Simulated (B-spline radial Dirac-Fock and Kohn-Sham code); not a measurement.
# Core and valence levels of Bh⁸⁴⁺

System: the Bh⁸⁴⁺ ion, configuration [Ar] 3d5 (predicted ground configuration); nuclear rms radius 5.9733 fm (A = 270).

Input file task.json (cfg lists n, l and occupation; rrms is the nuclear radius in fm):

```json
{"items": [{
  "Z": 107,
  "q": 84,
  "cfg": [[1, 0, 2], [2, 0, 2], [2, 1, 6], [3, 0, 2], [3, 1, 6], [3, 2, 5]],
  "A": 270,
  "rrms": 5.9733,
  "do": ["binding"]
}]}
```

Command: `python xray_run.py task.json out`

Level of theory: multi-electron Dirac-Fock with separately optimised hole states, Breit and Lamb-shift corrections added in first order; an atomic code on a B-spline grid. Correlation and solid-state effects are left out. Energies are counted from the vacuum level.

All terms are in eV, carry their sign (relaxation lowers the binding energy) and add up to the binding energy; ⟨r⟩ is the mean radius of the orbital in the initial state.

```
  subshell  −ε (Koopmans)  relaxation    Gaunt  retardation  self-energy  vacuum polarisation  binding energy  ⟨r⟩ (bohr)
    K (1s)       177584.6      -58.60  -912.06        87.63      -656.43               210.46        176255.6       0.011
   L1 (2s)        41185.5      -16.85  -122.48        10.08      -122.43                39.08         40972.9       0.044
L2 (2p1/2)        40210.7      -22.30  -199.04        13.82       -23.10                 8.31         39988.4       0.034
L3 (2p3/2)        31725.6      -14.98  -111.42        28.64       -11.99                -0.88         31615.0       0.047
   M1 (3s)        15577.4       -2.48   -30.54         3.12       -30.89                10.11         15526.8       0.112
M2 (3p1/2)        15158.8       -3.27   -47.56         3.27        -7.08                 2.49         15106.7       0.104
M3 (3p3/2)        12943.9       -2.03   -27.20         7.68        -4.17                -0.23         12917.9       0.123
 M4,5 (3d)        12170.2       -2.74   -16.71         2.87         0.38                -0.25         12153.7       0.110
```

For the deepest level, K (1s), the Breit terms make up -0.468 % of the binding energy, QED -0.253 % and orbital relaxation -0.033 %.

Going to the tabulated ground configuration of the next ion removes an electron from M4,5 (3d), computed at 12153.7 eV. NIST lists 11980 ± 200 eV as the ionisation energy of this species (theoretical), -173.74 eV from the computed value, within the stated uncertainty.
